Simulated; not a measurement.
Reactions of C$_{2}$H$_{7}$BOSi, SMILES `CC1([SiH3])BO1`.

Isolated molecules relaxed with PBE0-D4/def2-TZVP; ΔE leaves out vibrations. CCSD(T)/CBS is the MP2 limit (def2-TZVPP, def2-QZVPP) plus CCSD(T) − MP2 in def2-TZVPP, frozen cores. This one scheme is used for every species. Functionals use def2-TZVPP. Triplets are unrestricted, without spin–orbit coupling. def2 core potentials past Kr. For Ge, Sb, Se outer-core shells are correlated without core-valence functions, which leaves a few kJ/mol of doubt a bond. Scalar relativity is left out up to krypton. Each species was taken in one conformer, which may not be the lowest.

```tsv
reaction	ωB97X-V (kJ/mol)	HF/CBS(def2) (kJ/mol)	PBE0-D4 (kJ/mol)	CCSD(T)/CBS(def2) (kJ/mol)
`CC1([SiH3])BO1` → `CC1BO1` + `[SiH2]`	237	202	238	228
`CC1([SiH3])BO1` + H₂ → `CC1BO1` + SiH₄	-33	-60	-30	-28
`CC1([SiH3])BO1` + `[GeH3][SeH]` → `[SiH3][Se][GeH3]` + `CC1BO1`	-73	-79	-77	-76
`CC1([SiH3])BO1` → `[SiH3]C1BO1` + `[CH2]` (triplet)	455	293	443	445
`CC1([SiH3])BO1` + `BC(O)[SiH3]` → `BC([SiH3])OC` + `[SiH3]C1BO1`	48	46	50	53
`CC1([SiH3])BO1` + H–F → `FC1([SiH3])BO1` + CH₄	22	17	30	40
`CC1([SiH3])BO1` + `NC(Cl)=[Se]` → `[SiH3]NC(Cl)=[Se]` + `CC1BO1`	-53	-62	-50	-56
`CC1([SiH3])BO1` + `NB(N)O` → `NB(N)O[SiH3]` + `CC1BO1`	-104	-129	-96	-103
`CC1([SiH3])BO1` + `[NH2][SbH][OH]` → `[OH][SbH][NH][SiH3]` + `CC1BO1`	-69	-83	-65	-70
`CC1([SiH3])BO1` → `CC1B[SiH2]O1`	25	11	25	26
```

Largest T1 diagnostic: 0.016, for `NC(Cl)=[Se]`.

Wall-clock times of runs on species here (2 to 14 atoms): PBE0-D4/def2-TZVPP single point (21 runs), 0.05 to 5.5 s each; PBE0-D4/def2-TZVP vibrational analysis (18 runs), 0.15 s to 3.8 min each. They ran on 2 to 4 threads of various AMD EPYC, Arm Neoverse and Intel Xeon processors (where recorded). Some hosts were shared, so the times are rough. The program was a development build.
